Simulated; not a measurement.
A set of 12 reactions (group exchange), with CCSD(T)/CBS values in kJ/mol:

```csv
reaction,ΔE
`[CH3][GaH][SnH3]` + `COC(=N)Cl` → `[CH3][GaH][Cl]` + `CO[C](=N)[SnH3]`,-117.0
`CC(Cl)[CH2][AlH2]` + `FC1O[SiH2][SiH2]1` → `[AlH2][CH]1O[SiH2][SiH2]1` + `CC(Cl)CF`,18.9
`C[Si](F)([SiH3])Cl` + `CI` → `[SiH3]I` + `C[Si](C)(F)Cl`,-148.0
`C[SiH2]C(=N)Cl` + `BC([SiH3])Cl` → `CBC([SiH3])Cl` + `N=C([SiH3])Cl`,-3.7
`N[SiH2][GeH2][Cl]` + CH₄ → `C[SiH2][GeH2][Cl]` + NH₃,46.0
`CC[SiH2]CO` + `C#COC(C)F` → `C#C[SiH2]CC` + `CC(F)OCO`,-134.7
`OB(O)[O][InH2]` + `C[SiH3]` → `[SiH3][CH2][InH2]` + `OB(O)O`,80.7
`[I][GaH][CH]1CO1` + `[SiH3]S` → `S[SiH2][GaH][I]` + `C1CO1`,-38.7
`OC(F)(Cl)[TeH]` + `C#CF` → `FC#C[TeH]` + `OC(F)Cl`,-40.2
`OC(F)(Cl)[TeH]` + `FCCl` → `FC(Cl)[TeH]` + `OC(F)Cl`,-14.1
`CCc1cccc(C)c1` + `[AlH3]` → `C[CH2][AlH2]` + `Cc1ccccc1`,-15.7
`C=[C]([GaH2])OC` + `C=N` → `C=C(C=N)OC` + `[GaH3]`,14.9
```

Computed with an electronic-structure code on PBE0-D4/def2-TZVP structures; ΔE is electronic, products minus reactants. CCSD(T)/CBS adds triple-zeta CCSD(T) − MP2 to the extrapolated MP2 energy (def2 sets, frozen cores). This one scheme is used for every species. DFT in def2-TZVPP. B3LYP here is the variant with VWN-RPA as its local correlation; programs differ in this. def2 core potentials past Kr. For Ga, Ge, I, In, Sn, Te outer-core shells are correlated without core-valence functions, which leaves a few kJ/mol of doubt a bond. Scalar relativity is left out up to krypton. Each species was taken in one conformer, which may not be the lowest. Close contacts that the SMILES don't draw, and that count in the energies: In···O 2.43 Å in `OB(O)[O][InH2]`.

Question: Give the mean, mean absolute and largest difference (level minus CCSD(T)/CBS, kJ/mol) for: B3LYP-D4, ωB97X-V, ωB97M-V, r2SCAN, PBE0, B3LYP, MP2/def2-TZVPP, SCS-MP2/def2-TZVPP, CCSD(T)/def2-TZVPP, HF/def2-QZVPP, SCS-MP2/def2-QZVPP, HF/CBS(def2), MP2/CBS(def2), CCSD/CBS(def2). (Best estimate.)

Answer: the program gave:
```
             level  mean  mean absolute  largest
          B3LYP-D4   0.8            4.3     12.5
           ωB97X-V   0.2            2.7      9.0
           ωB97M-V  -0.4            3.1      8.4
            r2SCAN   0.2            4.4     10.7
              PBE0  -1.2            7.2     15.9
             B3LYP  -0.4            5.4     10.0
    MP2/def2-TZVPP  -1.1            3.5     -8.8
SCS-MP2/def2-TZVPP  -1.1            3.9    -10.2
CCSD(T)/def2-TZVPP  -1.0            2.5     -7.5
     HF/def2-QZVPP  -5.8            8.4    -26.3
SCS-MP2/def2-QZVPP  -0.6            3.2      6.6
      HF/CBS(def2)  -5.8            8.4    -26.3
     MP2/CBS(def2)  -0.2            2.3    -11.8
    CCSD/CBS(def2)  -0.9            1.1     -3.5
```

The largest T1 diagnostic in the set is 0.014, for `OB(O)[O][InH2]` (customary mark 0.02).

CCSD(T)/CBS is a level of theory with its own doubt, and the functionals carry their triple-zeta basis error, so these figures describe this set and don't rank the functionals.

Wall times of runs on species here (4 to 21 atoms): PBE0-D4/def2-TZVPP single point (46 runs), 0.25 to 8.6 s each on 2 to 4 threads, plus one NVIDIA H100 GPU for 3 of the runs; B97M-V/def2-TZVPP single point (38 runs), 1 to 19 s each on 2 to 4 threads, plus one NVIDIA H100 GPU for 2 of the runs; wB97M-V/def2-TZVPP single point (46 runs), 0.9 to 25 s each on 2 to 4 threads, plus one NVIDIA H100 GPU for 3 of the runs; CCSD(T)/def2-QZVPP single point (9 runs), 4.8 to 63 s each on 2 to 4 threads, plus one NVIDIA H100 GPU for 2 of the runs; PBE0-D4/def2-TZVP relaxation (45 runs), 0.85 s to 3.1 min each on 2 to 4 threads, plus one NVIDIA H100 GPU for 3 of the runs; PBE0-D4/def2-TZVP vibrational analysis (37 runs), 1.7 s to 4.4 min each on 2 to 4 threads, plus one NVIDIA H100 GPU for one of the runs. They ran on various AMD EPYC, Arm Neoverse and Intel Xeon processors (where recorded). Some hosts and some GPUs were shared with other jobs. The program was a development build.
